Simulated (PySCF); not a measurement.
Geometry (Å), X unknown:
```csv
atom,x,y,z
X1,-1.49,0.04,-1.48
N2,-1.26,0.03,0.95
C3,-1.44,0.01,2.09
C4,-1.66,-0.01,3.52
H5,-2.74,-0.07,3.72
H6,-1.26,0.90,3.98
H7,-1.17,-0.89,3.97
Cl8,-1.18,0.06,-3.82
N9,0.95,0.05,-1.28
C10,2.09,0.01,-1.44
C11,3.52,-0.04,-1.66
H12,3.73,-0.07,-2.73
H13,3.94,-0.94,-1.19
H14,3.99,0.85,-1.22
Cl15,-3.82,0.02,-1.14
Cl16,-1.13,2.35,-1.10
Cl17,-1.10,-2.27,-1.12
```

Total charge 0, multiplicity 1, PBE0-D3(BJ)/def2-SVP geometry.

GIAO shieldings of the other atoms, PBE0, x2c-TZVPall-2c with free s on X and pcSseg-1 elsewhere, two-component X2C with screened spin–orbit coupling, gas phase (PySCF).

| atoms | spin-free (ppm) | with spin–orbit (ppm) |
| --- | --- | --- |
| Cl8/Cl15 | 705.9 | 747.4 |
| Cl16/Cl17 | 629.3 | 670.2 |
| N2/N9 | -5.8 | -1.9 |
| C3/C10 | 68.0 | 68.6 |
| C4/C11 | 183.0 | 183.5 |
| H5/H6/H7/H12/H13/H14 | 29.17 | 29.19 |

The difference holds spin–orbit coupling and the nuclei's own spin-dependent field terms, which count from fluorine on.

Q: What is X, and roughly what is its own shielding with spin–orbit coupling?

A: X is tin (Sn); σ = 4062 ppm at X1. The compound is cis-Sn(NCMe)2Cl4 (CC#[N]->[Sn]([Cl])([Cl])([Cl])([Cl])<-[N]#CC, C4H6Cl4N2Sn).

Of two timed runs behind this (inputs of 17 atoms), the shorter needed 5.2 min of wall time and the longer 16 min, on one thread of Arm Neoverse V2. The hosts were shared with other jobs.
